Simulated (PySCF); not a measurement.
Levels along the 29-electron series

One electron added to the closed shell [Ar] 3d10: EOM-EA-CCSD calculated with PySCF 2.14, two-component X2C-1e with screened spin-orbit coupling, each ion in its own even-tempered basis, [Ar] frozen, the virtual space cut to natural spinors and corrected at second order; no Breit or QED terms. Binding energy of 4s1/2 and energies of the other levels above it, in eV.

```json
{"ion": "Zr¹¹⁺", "4s1/2 binding": "235.87", "4p1/2 − 4s1/2": "25.325", "4p3/2 − 4s1/2": "28.160", "NIST ionisation energy": "236.25"}
{"ion": "Pd¹⁷⁺", "4s1/2 binding": "457.19", "4p1/2 − 4s1/2": "36.848", "4p3/2 − 4s1/2": "44.058", "NIST ionisation energy": "457.5 ± 0.15 (s)"}
{"ion": "Te²³⁺", "4s1/2 binding": "745.96", "4p1/2 − 4s1/2": "49.117", "4p3/2 − 4s1/2": "64.252", "NIST ionisation energy": "746.12 ± 0.25 (s)"}
{"ion": "Ce²⁹⁺", "4s1/2 binding": "1103.2", "4p1/2 − 4s1/2": "61.582", "4p3/2 − 4s1/2": "89.701", "NIST ionisation energy": "1103.5 ± 0.5 (s)"}
{"ion": "Gd³⁵⁺", "4s1/2 binding": "1531.6", "4p1/2 − 4s1/2": "75.028", "4p3/2 − 4s1/2": "123.37", "NIST ionisation energy": "1532.3 ± 0.3 (s)"}
{"ion": "Yb⁴¹⁺", "4s1/2 binding": "2034.5", "4p1/2 − 4s1/2": "89.100", "4p3/2 − 4s1/2": "167.27", "NIST ionisation energy": "2036.4 ± 1 (s)"}
{"ion": "Os⁴⁷⁺", "4s1/2 binding": "2615.6", "4p1/2 − 4s1/2": "103.57", "4p3/2 − 4s1/2": "224.47", "NIST ionisation energy": "2615.5 ± 1.4 (s)"}
{"ion": "Pb⁵³⁺", "4s1/2 binding": "3280.9", "4p1/2 − 4s1/2": "118.87", "4p3/2 − 4s1/2": "299.60", "NIST ionisation energy": "3282.1 ± 2 (s)"}
{"ion": "Ac⁶⁰⁺", "4s1/2 binding": "4172.3", "4p1/2 − 4s1/2": "138.00", "4p3/2 − 4s1/2": "417.45", "NIST ionisation energy": "4175 ± 4 (s)"}
{"ion": "Es⁷⁰⁺", "4s1/2 binding": "5690.1", "4p1/2 − 4s1/2": "169.31", "4p3/2 − 4s1/2": "667.32", "NIST ionisation energy": "5690 ± 60 (t)"}
{"ion": "Db⁷⁶⁺", "4s1/2 binding": "6758.8", "4p1/2 − 4s1/2": "187.41", "4p3/2 − 4s1/2": "880.02", "NIST ionisation energy": "6760 ± 110 (t)"}
```

Each ion has its own basis, which adds noise of up to about 0.1 % of the binding energies along the series.

The 4p interval goes from 2.836 to 692.6 eV, as Z to the power 5.70; a hydrogen-like ion gives 4, and the power is higher where the screened charge Z − σ still grows faster than Z or where Zα is large.

NIST values marked (s) are semi-empirical, (t) theoretical.

Run times: 10 of the runs behind this (PySCF) took 8.6 to 14 s of wall time each (median 11 s), on one thread of various AMD EPYC and Arm Neoverse processors. The hosts were shared, so the times are rough. Work shared with other runs, such as the integrals, isn't counted.
